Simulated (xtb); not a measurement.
xtb input (GFN2-xTB):

```bash
xtb mol.xyz --gfn 2 --ohess tight --chrg 1 --uhf 1
```
mol.xyz:
```
2

Cu     0.40101036     0.08907000    -0.54421325
H     -0.36357866    -0.14020903     0.58312155
```

End of the output:

```
   ------------------------------------------------------------------------

         :::::::::::::::::::::::::::::::::::::::::::::::::::::
         ::                  THERMODYNAMIC                  ::
         :::::::::::::::::::::::::::::::::::::::::::::::::::::
         :: total free energy          -3.868938476528 Eh   ::
         ::.................................................::
         :: total energy               -3.853176689591 Eh   ::
         :: zero point energy           0.003221329586 Eh   ::
         :: G(RRHO) w/o ZPVE           -0.018983116524 Eh   ::
         :: G(RRHO) contrib.           -0.015761786937 Eh   ::
         :::::::::::::::::::::::::::::::::::::::::::::::::::::

optimized geometry written to: xtbopt.xyz

           -------------------------------------------------
          | TOTAL ENERGY               -3.853176689591 Eh   |
          | TOTAL ENTHALPY             -3.846643603572 Eh   |
          | TOTAL FREE ENERGY          -3.868938476528 Eh   |
Note: The following floating-point exceptions are signalling: IEEE_DENORMAL
normal termination of xtb
          | GRADIENT NORM               0.000002615850 Eh/α |
          | HOMO-LUMO GAP               7.370641841850 eV   |
           -------------------------------------------------

------------------------------------------------------------------------
------------------------------------------------------------------------
 total:
 SCF:
 ANC optimizer:
 analytical hessian:
```
